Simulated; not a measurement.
```yaml
crystal:
  periodic: [false, false, false]
  atoms:
    - {symbol: C, position_ang: [-7.941956, 2.460308, 1.340187]}
    - {symbol: C, position_ang: [-6.599571, 2.783173, 1.640334]}
    - {symbol: C, position_ang: [-5.534704, 2.017168, 1.147000]}
    - {symbol: C, position_ang: [-5.846255, 0.907091, 0.344198]}
    - {symbol: C, position_ang: [-7.196461, 0.577548, 0.015532]}
    - {symbol: C, position_ang: [-8.246239, 1.363449, 0.525211]}
    - {symbol: C, position_ang: [-7.145425, -0.580380, -0.853817]}
    - {symbol: C, position_ang: [-8.128339, -1.366629, -1.482422]}
    - {symbol: C, position_ang: [-7.730730, -2.463303, -2.256445]}
    - {symbol: C, position_ang: [-6.362401, -2.785727, -2.397979]}
    - {symbol: C, position_ang: [-5.362591, -2.019424, -1.783784]}
    - {symbol: C, position_ang: [-5.765998, -0.909441, -1.022861]}
    - {symbol: N, position_ang: [-4.990016, -0.001042, -0.291593]}
    - {symbol: C, position_ang: [-3.577878, -0.000716, -0.209094]}
    - {symbol: C, position_ang: [-2.936316, 0.024620, 1.045427]}
    - {symbol: C, position_ang: [-1.540613, 0.033798, 1.121244]}
    - {symbol: C, position_ang: [-0.739199, -0.000099, -0.043234]}
    - {symbol: C, position_ang: [0.739181, 0.000208, 0.043154]}
    - {symbol: C, position_ang: [1.528034, -0.692982, -0.903745]}
    - {symbol: C, position_ang: [2.923379, -0.703066, -0.821621]}
    - {symbol: C, position_ang: [3.577875, 0.000736, 0.209090]}
    - {symbol: N, position_ang: [4.990009, 0.000972, 0.291652]}
    - {symbol: C, position_ang: [5.742484, -0.320198, 1.428632]}
    - {symbol: C, position_ang: [5.309752, -0.744910, 2.695997]}
    - {symbol: C, position_ang: [6.289499, -1.029453, 3.656834]}
    - {symbol: C, position_ang: [7.666429, -0.901915, 3.366786]}
    - {symbol: C, position_ang: [8.092756, -0.495376, 2.096805]}
    - {symbol: C, position_ang: [7.130416, -0.204070, 1.112690]}
    - {symbol: C, position_ang: [7.211448, 0.206875, -0.274304]}
    - {symbol: C, position_ang: [8.281820, 0.498611, -1.139542]}
    - {symbol: C, position_ang: [8.006279, 0.904844, -2.450622]}
    - {symbol: C, position_ang: [6.672493, 1.031935, -2.899156]}
    - {symbol: C, position_ang: [5.587539, 0.747068, -2.059032]}
    - {symbol: C, position_ang: [5.869756, 0.322460, -0.749877]}
    - {symbol: C, position_ang: [2.807489, 0.704284, 1.156504]}
    - {symbol: C, position_ang: [1.412082, 0.693661, 1.075500]}
    - {symbol: C, position_ang: [-1.399528, -0.034217, -1.293120]}
    - {symbol: C, position_ang: [-2.794569, -0.025720, -1.380358]}
    - {symbol: H, position_ang: [-8.753124, 3.081911, 1.747532]}
    - {symbol: H, position_ang: [-6.381607, 3.657443, 2.272237]}
    - {symbol: H, position_ang: [-4.493281, 2.284314, 1.374098]}
    - {symbol: H, position_ang: [-9.291030, 1.119734, 0.279481]}
    - {symbol: H, position_ang: [-9.194732, -1.123165, -1.360387]}
    - {symbol: H, position_ang: [-8.488663, -3.085317, -2.755386]}
    - {symbol: H, position_ang: [-6.071905, -3.659858, -3.000310]}
    - {symbol: H, position_ang: [-4.301686, -2.286208, -1.887830]}
    - {symbol: H, position_ang: [-3.542431, 0.010887, 1.962517]}
    - {symbol: H, position_ang: [-1.059551, 0.022464, 2.110685]}
    - {symbol: H, position_ang: [1.035718, -1.273857, -1.697925]}
    - {symbol: H, position_ang: [3.518229, -1.280497, -1.543659]}
    - {symbol: H, position_ang: [4.241553, -0.860624, 2.926343]}
    - {symbol: H, position_ang: [5.975973, -1.363104, 4.657594]}
    - {symbol: H, position_ang: [8.408103, -1.130442, 4.146526]}
    - {symbol: H, position_ang: [9.165452, -0.409417, 1.865926]}
    - {symbol: H, position_ang: [9.320329, 0.412874, -0.785257]}
    - {symbol: H, position_ang: [8.833695, 1.133711, -3.138599]}
    - {symbol: H, position_ang: [6.477605, 1.365441, -3.929693]}
    - {symbol: H, position_ang: [4.553417, 0.862385, -2.412303]}
    - {symbol: H, position_ang: [3.313945, 1.281910, 1.942934]}
    - {symbol: H, position_ang: [0.830381, 1.274358, 1.806889]}
    - {symbol: H, position_ang: [-0.806525, -0.022751, -2.219803]}
    - {symbol: H, position_ang: [-3.289785, -0.012273, -2.361787]}
basis:
  gaussian: {orbitals: def2-SVP, initial_orbitals: start.molden}
correlation: {method: mp2}
scf: {omitted_lower_state_checks: [starts]}
output: {orbitals: {seedname: orbitals}}
```

The file start.molden holds the orbitals of an earlier run on this structure, at another level or in another basis.

```sh
$ dft run in.yaml --threads 2 --pin off --events-out ev --progress --plain --max-ram 20480MiB --backend cuda --devices 0, --max-vram 18GiB
```

(1) Does this run fit into the memory that it is given?

Answers

(1) No. It has 652 basis functions, and the program plans for 21 GiB where 20 GiB are given.

The MP2/def2-SVP single point behind this (62 atoms in its input) lasted 9 s of wall time on one NVIDIA H100 GPU, with 2 threads of AMD EPYC 7R13. The host and GPU were shared, so the time is rough. The program was a development build.
